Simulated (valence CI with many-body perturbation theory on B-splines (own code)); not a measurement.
## Which ion has this spectrum?

A relativistic CI+MBPT calculation for an atom or ion with 66 electrons gives these levels (cm⁻¹):

| J | Parity | E | g |
| --- | --- | --- | --- |
| 2 | even | 0 | 1.34 |
| 0 | even | 53349 |  |
| 2 | odd | 1086589 | 1.05 |
| 0 | odd | 1102451 |  |
| 1 | even | 1105607 | 1.50 |
| 1 | odd | 1107615 | 1.12 |
| 3 | odd | 1110198 | 1.10 |
| 2 | even | 1130989 | 1.16 |
| 4 | odd | 1291169 | 1.26 |
| 2 | odd | 1314331 | 1.24 |
| 3 | odd | 1375802 | 1.21 |
| 1 | odd | 1397419 | 1.05 |
| 2 | odd | 1843459 | 1.49 |
| 1 | odd | 1916538 | 1.18 |

The energies are calculated, and their last digits are not significant.

(1) Which is it?
A. Lr37+
B. No36+
C. Es33+
D. Rf38+

Answers

(1) B. No36+, ground level (5s^2 5p1/2^2 5p3/2^2) J=2.

The calculation behind this needed 9.9 min on one thread of Intel Xeon at 2.3 GHz. The host was shared with other jobs, which can slow a run.
